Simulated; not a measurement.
Species: Cf17+. Configuration: [Hg] 5f1.

Calculated with a radial shooting solver on a logarithmic mesh with Libxc functionals: Dirac Kohn-Sham, exchange-only PBE, spin-unpolarised, spherical densities, finite nucleus; open shells fill j = l - 1/2 first; Fermi nuclear charge, rms radius 5.84 fm (estimated from 0.836 A^(1/3) + 0.57 fm).

Energy parts (Ry):
part                    energy
total              -65969.7465
kinetic             83796.9097
electron-nucleus  -170987.7853
Hartree             22261.2886
exchange            -1040.1594

Orbitals (lengths in bohr, moments of r in powers of bohr; r(max) is where P^2 peaks; r(90%) holds 90 % of the orbital's charge):
\begin{tabular}{lrrrrrr}
orbital & occ. & eigenvalue (Ry) & r(90%) & <r> & r(max) & small-component weight \\ \hline
1s1/2 & 2 & -9955.768 & 0.0231 & 0.01240 & 0.007213 & 1.48e-01 \\
2s1/2 & 2 & -1926.134 & 0.0814 & 0.05117 & 0.04398 & 3.53e-02 \\
2p1/2 & 2 & -1864.889 & 0.0700 & 0.04100 & 0.03075 & 3.55e-02 \\
2p3/2 & 4 & -1477.870 & 0.0848 & 0.05209 & 0.04050 & 2.92e-02 \\
3s1/2 & 2 & -514.8873 & 0.198 & 0.1336 & 0.1246 & 1.22e-02 \\
3p1/2 & 2 & -486.3325 & 0.190 & 0.1249 & 0.1148 & 1.22e-02 \\
3p3/2 & 4 & -395.6671 & 0.217 & 0.1448 & 0.1340 & 1.03e-02 \\
3d3/2 & 4 & -350.4668 & 0.193 & 0.1243 & 0.1025 & 1.02e-02 \\
3d5/2 & 6 & -332.7797 & 0.201 & 0.1301 & 0.1075 & 9.79e-03 \\
4s1/2 & 2 & -154.3269 & 0.413 & 0.2884 & 0.2762 & 4.56e-03 \\
4p1/2 & 2 & -141.0891 & 0.414 & 0.2855 & 0.2714 & 4.47e-03 \\
4p3/2 & 4 & -116.6211 & 0.467 & 0.3234 & 0.3078 & 3.75e-03 \\
4d3/2 & 4 & -95.61505 & 0.469 & 0.3175 & 0.2945 & 3.53e-03 \\
4d5/2 & 6 & -91.21420 & 0.485 & 0.3284 & 0.3046 & 3.37e-03 \\
4f5/2 & 6 & -63.58591 & 0.479 & 0.3116 & 0.2548 & 3.03e-03 \\
4f7/2 & 8 & -62.37353 & 0.486 & 0.3168 & 0.2592 & 2.96e-03 \\
5s1/2 & 2 & -53.83940 & 0.819 & 0.5824 & 0.5616 & 1.60e-03 \\
5p1/2 & 2 & -48.35649 & 0.847 & 0.5984 & 0.5729 & 1.51e-03 \\
5p3/2 & 4 & -41.82906 & 0.945 & 0.6699 & 0.6426 & 1.27e-03 \\
5d3/2 & 4 & -33.58130 & 1.03 & 0.7173 & 0.6761 & 1.09e-03 \\
5d5/2 & 6 & -32.53060 & 1.06 & 0.7383 & 0.6965 & 1.04e-03 \\
6s1/2 & 2 & -24.94520 & 1.51 & 1.095 & 1.079 & 6.04e-04 \\
5f5/2 & 1 & -22.86596 & 1.24 & 0.8488 & 0.7733 & 7.68e-04 \\
5f7/2 & 0 & -22.64373 & 1.26 & 0.8588 & 0.7833 & 7.53e-04 \\
\end{tabular}

The highest occupied level is 5f5/2 at -311.11 eV. Summed over all electrons, <r^2> = 17.11 bohr^2, which gives a Langevin (diamagnetic) susceptibility term of -13.5 x 10^-6 cm^3/mol. The electron density at the nucleus is 1.028e+07 e/bohr^3. The density falls to 0.001 e/bohr^3 at r = 2.09 bohr.

The calculation behind this took 0.18 s of wall time on one thread (processor not recorded).
